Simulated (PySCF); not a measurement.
# Rf⁵⁹⁺ (rutherfordium, charge +59) across methods

[Kr] 4d9, 2D determinant. All numbers are calculated (PySCF 2.14, the non-relativistic Hamiltonian (point nucleus), in an uncontracted even-tempered set (17 s from 8.9 bohr⁻², ratio 2.5; 11 p from 12 bohr⁻², ratio 2.5; 8 d from 12 bohr⁻², ratio 2.5; 4 f from 55 bohr⁻², ratio 2.7; 3 g from 83 bohr⁻², ratio 2.7)).

```csv
method,E (hartree),mean ε 4p β (eV),mean ε 4d α (eV),mean ε 4d β (eV),Σ⟨r²⟩ (bohr²),⟨S²⟩
PBE,-31687.09,-4175.6,-3915.5,-3911.6,1.890,0.750
PBE0,-31687.42,-4191.6,-3927.1,-3922.8,1.890,0.750
r2SCAN,-31687.67,-4183.4,-3918.8,-3914.2,1.891,0.750
M06-2X,-31689.84,-4205.7,-3939.5,-3935.2,1.890,0.750
UHF,-31685.57230,-4237.3,-3959.7,-3954.3,1.891,0.750
LDA,-31674.65,-4174.4,-3914.8,-3911.0,1.891,0.750
r2SCANh,-31687.75,-4188.9,-3923.1,-3918.4,1.891,0.750
```

A non-relativistic calculation at this Z misses sizeable relativistic shifts. Spin-orbit coupling, absent here, splits the open shell strongly.
